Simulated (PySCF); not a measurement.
## Nuclear quadrupole coupling in `CCN(CC)/P=C\F`

C5H11FNP.
Z-matrix (Å and degrees, GFN2-xTB geometry), rows numbered from 1:
```
C 
C   1  1.5261
N   2  1.4529  1  112.15
C   3  1.4494  2  116.26  1    80.47
C   4  1.5262  3  111.73  2    94.79
P   3  1.6734  2  116.53  1  -103.44
C   6  1.6764  3  109.90  2  -179.88
F   7  1.3552  6  130.37  3     1.29
H   1  1.0874  2  111.13  3   -60.12
H   1  1.0867  2  109.92  3   179.72
H   1  1.0876  2  109.74  3    59.87
H   2  1.0937  1  108.93  3  -119.68
H   2  1.0946  1  110.10  3   121.74
H   4  1.0905  3  109.59  2  -143.25
H   4  1.0930  3  108.23  2   -26.18
H   5  1.0870  4  110.09  3    62.07
H   5  1.0881  4  110.56  3   -57.87
H   5  1.0865  4  110.12  3  -178.29
H   7  1.0804  6  118.14  3  -179.45
```

Field gradients from the PBE0/pcSseg-1 density (PySCF, non-relativistic), principal values in atomic units, ordered |Vxx| ≤ |Vyy| ≤ |Vzz|:

```tsv
atom	Vxx	Vyy	Vzz
N3	0.5037	0.5927	-1.0964
```

**Question.** Find the asymmetry η = (Vxx − Vyy)/Vzz and the couplings χ = eQV/h (234.96 MHz × Q in barn × V in au), with Q(14N) = 0.02044 b.

**Answer.** 
| atom | environment | nucleus | η | χzz (MHz) | χxx (MHz) | χyy (MHz) |
| --- | --- | --- | --- | --- | --- | --- |
| N3 | nitrogen bonded to 2 C and P | 14N | 0.08 | -5.27 | 2.42 | 2.85 |

**Question.** What is Vzz at N3 in SI units (1 au = 9.71736 × 10²¹ V/m²)?

**Answer.** -1.0964 au = -10.654 × 10²¹ V/m².

**Question.** And the gradient at the other heavy atoms, for which no coupling is worked out here?

**Answer.** 
| atom | environment | Vzz (au) | η |
| --- | --- | --- | --- |
| C1 | methyl carbon | 0.054 | 0.34 |
| C2 | sp3 carbon bound to nitrogen | 0.268 | 0.24 |
| C4 | sp3 carbon bound to nitrogen | 0.290 | 0.35 |
| C5 | methyl carbon | 0.062 | 0.49 |
| P6 | phosphorus bonded to C and N | -1.301 | 0.26 |
| C7 | carbon bonded to F, P and H | 0.466 | 0.48 |
| F8 | fluorine bonded to C | 2.997 | 0.12 |

**Question.** What couplings would deuterons (Q(2H) = 0.00286 b) have in place of the hydrogens, at this geometry?

**Answer.** 
```tsv
atom	bonded to	bond length (Å)	Vzz (au)	η	χzz (kHz)
H9	C1	1.087	0.3156	0.03	212
H10	C1	1.087	0.3172	0.02	213
H11	C1	1.088	0.3134	0.02	211
H12	C2	1.094	0.2918	0.08	196
H13	C2	1.095	0.2946	0.06	198
H14	C4	1.090	0.2955	0.07	199
H15	C4	1.093	0.2969	0.07	200
H16	C5	1.087	0.3128	0.03	210
H17	C5	1.088	0.3149	0.03	212
H18	C5	1.087	0.3180	0.02	214
H19	C7	1.080	0.3269	0.17	220
```

Geometry: GFN2-xTB, one conformer, isolated molecule. GFN2-xTB bond lengths can be off by several hundredths of an ångström, more for odd bonds, and the gradients follow them. A larger basis could move these couplings by a tenth or more.

Timing: the PBE0/pcSseg-1 NMR shielding run behind this (19 atoms in its input) took 2 min of wall time on one thread (processor not recorded).
